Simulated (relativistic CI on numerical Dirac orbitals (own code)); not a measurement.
# Inner-shell lines of Sb16+

Method of calculation: Dirac-Coulomb-Breit CI, separate exchange-only KLI orbitals for each configuration, model QED (radiative potential, 1s self-energy scaled to tabulated hydrogen-like ionisation energies), unscaled Slater integrals (own radial code, finite nucleus).

CI space (outside the closed core 1s2 2p6 3s2 3p6 3d10): 2s2 4s2 4p5, 2s 4s2 4p6, 2s 4s2 4p5 5p, 2s 4s 4p6 5p, 2s2 4s 4p6. Levels of other configurations are missing.

The table holds the strongest lines. The upper levels have an inner-shell vacancy. Auger decay, open to those above the ionisation limit, is not computed, and radiative decays to configurations outside the model are missing too. Absolute energies can be off by a few tenths of a per cent, so close lines can change order. LS names give the leading component, which can be well under half, for lower levels too. Brackets number the levels in order of energy.

```csv
E (eV),Upper,Lower,A (s⁻¹),gA (s⁻¹)
4658.1,2s 4s2 4p6 2S_1/2 [4],2s2 4s2 4p5 2P°_1/2 [2],1.70e+13,3.40e+13
4669.2,2s 4s2 4p6 2S_1/2 [4],2s2 4s2 4p5 2P°_3/2 [1],2.92e+13,5.84e+13
4866.8,2s 4s2 4p5 5p 2S_1/2 [6],2s2 4s2 4p5 2P°_1/2 [2],1.07e+11,2.14e+11
4871.0,2s 4s2 4p5 5p 2P_3/2 [10],2s2 4s2 4p5 2P°_1/2 [2],1.91e+10,7.63e+10
4871.2,2s 4s2 4p5 5p 2P_1/2 [12],2s2 4s2 4p5 2P°_1/2 [2],3.90e+10,7.81e+10
4872.7,2s 4s2 4p5 5p 2P_3/2 [14],2s2 4s2 4p5 2P°_1/2 [2],1.41e+10,5.64e+10
4875.2,2s 4s2 4p5 5p 4P_1/2 [15],2s2 4s2 4p5 2P°_1/2 [2],2.37e+11,4.73e+11
4877.1,2s 4s2 4p5 5p 4S_3/2 [5],2s2 4s2 4p5 2P°_3/2 [1],7.58e+11,3.03e+12
4877.8,2s 4s 4p6 5p 4P°_1/2 [23],2s2 4s 4p6 2S_1/2 [3],6.73e+11,1.35e+12
4877.9,2s 4s2 4p5 5p 2S_1/2 [6],2s2 4s2 4p5 2P°_3/2 [1],6.06e+12,1.21e+13
4878.1,2s 4s2 4p5 5p 4D_5/2 [7],2s2 4s2 4p5 2P°_3/2 [1],3.53e+12,2.12e+13
4878.1,2s 4s 4p6 5p 4P°_3/2 [24],2s2 4s 4p6 2S_1/2 [3],2.76e+12,1.11e+13
4878.6,2s 4s2 4p5 5p 2D_3/2 [8],2s2 4s2 4p5 2P°_3/2 [1],1.11e+12,4.42e+12
4878.6,2s 4s2 4p5 5p 4D_1/2 [16],2s2 4s2 4p5 2P°_1/2 [2],8.16e+11,1.63e+12
4878.9,2s 4s2 4p5 5p 2D_3/2 [17],2s2 4s2 4p5 2P°_1/2 [2],3.52e+12,1.41e+13
4881.4,2s 4s 4p6 5p 2P°_1/2 [25],2s2 4s 4p6 2S_1/2 [3],5.19e+12,1.04e+13
4882.1,2s 4s2 4p5 5p 2P_3/2 [10],2s2 4s2 4p5 2P°_3/2 [1],3.60e+12,1.44e+13
4882.3,2s 4s2 4p5 5p 2D_5/2 [11],2s2 4s2 4p5 2P°_3/2 [1],6.59e+12,3.95e+13
4882.3,2s 4s2 4p5 5p 2P_1/2 [12],2s2 4s2 4p5 2P°_3/2 [1],2.06e+12,4.12e+12
4882.7,2s 4s 4p6 5p 2P°_3/2 [27],2s2 4s 4p6 2S_1/2 [3],5.83e+12,2.33e+13
4882.9,2s 4s2 4p5 5p 2S_1/2 [18],2s2 4s2 4p5 2P°_1/2 [2],1.40e+12,2.81e+12
4883.0,2s 4s2 4p5 5p 4P_3/2 [19],2s2 4s2 4p5 2P°_1/2 [2],6.13e+11,2.45e+12
4883.2,2s 4s 4p6 5p 2P°_1/2 [28],2s2 4s 4p6 2S_1/2 [3],4.35e+12,8.70e+12
4883.2,2s 4s2 4p5 5p 4P_5/2 [13],2s2 4s2 4p5 2P°_3/2 [1],1.52e+11,9.10e+11
4883.4,2s 4s2 4p5 5p 2P_1/2 [21],2s2 4s2 4p5 2P°_1/2 [2],7.93e+12,1.59e+13
4883.5,2s 4s2 4p5 5p 2D_3/2 [22],2s2 4s2 4p5 2P°_1/2 [2],6.12e+12,2.45e+13
4883.8,2s 4s2 4p5 5p 2P_3/2 [14],2s2 4s2 4p5 2P°_3/2 [1],4.86e+12,1.94e+13
4885.8,2s 4s 4p6 5p 2P°_3/2 [29],2s2 4s 4p6 2S_1/2 [3],1.56e+12,6.26e+12
4886.2,2s 4s2 4p5 5p 4P_1/2 [15],2s2 4s2 4p5 2P°_3/2 [1],2.05e+12,4.10e+12
4889.7,2s 4s2 4p5 5p 4D_1/2 [16],2s2 4s2 4p5 2P°_3/2 [1],1.86e+10,3.71e+10
4890.0,2s 4s2 4p5 5p 2D_3/2 [17],2s2 4s2 4p5 2P°_3/2 [1],8.12e+09,3.25e+10
4894.0,2s 4s2 4p5 5p 2S_1/2 [18],2s2 4s2 4p5 2P°_3/2 [1],3.45e+11,6.90e+11
4894.1,2s 4s2 4p5 5p 4P_3/2 [19],2s2 4s2 4p5 2P°_3/2 [1],6.62e+08,2.65e+09
4894.4,2s 4s2 4p5 5p 2P_1/2 [21],2s2 4s2 4p5 2P°_3/2 [1],7.48e+10,1.50e+11
4894.6,2s 4s2 4p5 5p 2D_3/2 [22],2s2 4s2 4p5 2P°_3/2 [1],2.43e+10,9.70e+10
```

The run behind this needed 0.73 s of wall time on one thread (processor not recorded).
